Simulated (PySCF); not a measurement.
Several molecules and their computed UV-vis stick spectra, shuffled. Computed, not measured: TDDFT CAM-B3LYP/def2-SVPD, vertical, gas phase, core orbitals frozen in the response (PySCF). Geometries: PBE0-D3(BJ)/def2-SVP; one conformer of each isolated species. Triplets are in the Tamm–Dancoff approximation. Atoms past krypton carry core potentials; spin–orbit coupling is left out.

A. `CCC=[Se]`
B. `[Si](C)(C)(C#C)C`
C. `CN1CCOCC1`
D. `[I][Cu]<-[S]1CCCC1`

Lowest singlet levels (six at most, fewer where fewer were computed) with oscillator strengths:

1. 257 nm (f 0.033); 256 nm (f 0.031); 250 nm (f 0.002); 242 nm (f 0.023); 229 nm (f 0.020); 227 nm (f 0.006); T1 4.56 eV
2. 599 nm (f 0.000); 235 nm (f 0.265); 214 nm (f 0.032); 213 nm (f 0.002); 208 nm (f 0.092); 186 nm (f 0.023); T1 1.62 eV
3. 204 nm (f 0.000); 196 nm (f 0.004 summed over 2 states); 161 nm (f 0.182 summed over 2 states); 150 nm (f 0.020 summed over 2 states); 147 nm (f 0.562); 146 nm (f 0.000) [of 10 roots; the last level is left out, as the window may have cut its degenerate partner]; T1 4.97 eV
4. 199 nm (f 0.020); 179 nm (f 0.007); 178 nm (f 0.061); 170 nm (f 0.102); 165 nm (f 0.012); 158 nm (f 0.010)

**Question.** Which spectrum belongs to which structure?

**Answer.** 1 = D, 2 = A, 3 = B, 4 = C.
- A: S1 at 2.07 eV, HOMO→LUMO (99%); Löwdin shares by element: HOMO selenium 78%, carbon 14% or more; LUMO carbon 46% or more, selenium 44%; HOMO -7.48 and LUMO -1.32 eV.
- B: S1 at 6.06 eV, HOMO-1/HOMO→LUMO+1/LUMO+2 (≥78%); Löwdin shares by element: HOMO (one of a set within 0.03 eV) carbon 80% or more, silicon 7%; LUMO carbon 28% or more, silicon 18% (atoms not listed hold the other 54%); HOMO -9.21 and LUMO 1.14 eV.
- C: S1 at 6.24 eV, HOMO→LUMO (89%); Löwdin shares by element: HOMO nitrogen 55%, carbon 23% or more (atoms not listed hold the other 22%); LUMO carbon 34% or more, hydrogen 8% or more (atoms not listed hold the other 59%); HOMO -7.72 and LUMO 1.42 eV; point group Cs.
- D: S1 at 4.82 eV, HOMO→LUMO+1 (62%), HOMO→LUMO+3 (10%), HOMO→LUMO+2 (10%); for S1 the Löwdin share of copper is 12% in HOMO and 35% in LUMO+1; HOMO -7.37 and LUMO 0.15 eV.

A slash joins orbitals within 0.01 eV of each other, whose weights are summed (≥ marks a lower bound).

Run times: 4 timed runs behind this (TDDFT CAM-B3LYP/def2-SVPD; inputs of 10 to 18 atoms) needed 44 s to 6.5 min of wall time each, on one thread of various Intel Xeon processors (where recorded). Some hosts were shared, so the times are rough.
